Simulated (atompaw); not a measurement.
**Au (Z = 79): PAW (atompaw) pseudisation with LDA (PW92), scalar-relativistic reference atom.**

The input file (atompaw 4.2.0.5):

```
Au 79
LDA-PW scalarrelativistic loggrid 2001 logderivrange -11 5 401
6 6 5 4 0 0
6 0 0
6 1 0
0 0 0
c
c
c
c
v
v
c
c
c
v
v
c
c
v
c
2
1.60 1.20 1.45 1.40
n
n
y
-0.85
n
bloechl sinc
bessel
PWSCFOUT
UPFDX 0.0125d0 UPFXMIN -7.d0 UPFZMESH 79.d0
END
```

Command:

```bash
atompaw < Au.input > Au.log
```

Resulting log (summary file):

```
[... start of the log left out ...]
   Valence                  :     -940.74321017122998

 PAW parameters:
       lmax =            2
         rc =    1.6080906195784230
        irc =         1432
   rc_shape =    1.2051990627498672
    rc_vloc =    1.4507013409550951
    rc_core =    1.4017388723214430
   Vloc: truncated form - Vps(r)=A.sin(qr)/r for r<rc
   Projector type: Bloechl + Gram-Schmidt ortho.
   Sinc^2 compensation charge shape zeroed at   1.2052E+00

 Number of basis functions     6
 No.   n  nodes  l      Energy         Cp coeff         Occ
  1    5    4    0   -0.8624883E+01  0.4036890E+01  0.2000000E+01
  2    6    5    0   -0.9992696E+00 -0.3317338E+01  0.0000000E+00
  3    5    3    1   -0.5047393E+01  0.7549906E+01  0.6000000E+01
  4    6    4    1   -0.5058672E+00  0.4576962E+01  0.0000000E+00
  5    5    2    2   -0.1148038E+01  0.9228036E+01  0.1000000E+02
  6  999    3    2   -0.8500000E+00  0.5953500E+02  0.0000000E+00

 Eigenvalues of overlap operator (in the basis of projectors):
    1       -2.68154517E-02
    2        2.29976967E-01
    3        7.09510230E-01
    4        2.22114374E+00
    5        2.96152385E+00
    6        8.19922552E+00

The overlap operator has at least one negative eigenvalue!
It might be not positive definite...
Program is stopping.
This probably means that your projectors are too similar
or that your PAW basis is incomplete.
Advice: try to change your input parameters (f.i. : reference energies).
```

The run stopped because the overlap operator built from these waves and projectors is not positive definite.

The run took about 5.8 s on one core of a shared server CPU.
